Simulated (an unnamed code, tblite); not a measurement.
Forces on Cu(CO)F (CuCOF) at its B3LYP-D4/def2-TZVP geometry. Charge 0, multiplicity 1.

The xTB rows come from tblite.

GFN1-xTB (tblite), largest force 1.19 eV/Å:

```xyz
4
positions Å, forces eV/Å
Cu   -0.526    0.219    0.469   -0.851    0.353    0.754
C     0.751   -0.311   -0.668   -0.352    0.146    0.315
O     1.555   -0.646   -1.383    0.598   -0.248   -0.532
F    -1.780    0.738    1.582    0.606   -0.251   -0.537
```

GFN2-xTB (tblite), largest force 1.30 eV/Å:

```
Cu -0.680 0.281 0.600
C -0.890 0.369 0.794
O 0.638 -0.265 -0.568
F 0.932 -0.385 -0.826
```

r2SCAN0-D4/def2-TZVP (unnamed code), largest force 1.00 eV/Å:

```
Cu -0.001 0.001 -0.004
C 0.467 -0.196 -0.410
O -0.713 0.298 0.632
F 0.248 -0.102 -0.218
```

Time and hardware: 3 timed runs behind this (inputs of 4 atoms) took up to 2.2 s of wall time each, on 1 to 4 threads of Intel Xeon Platinum 8259CL. The hosts were shared, so the times are rough. The unnamed code was a development build.
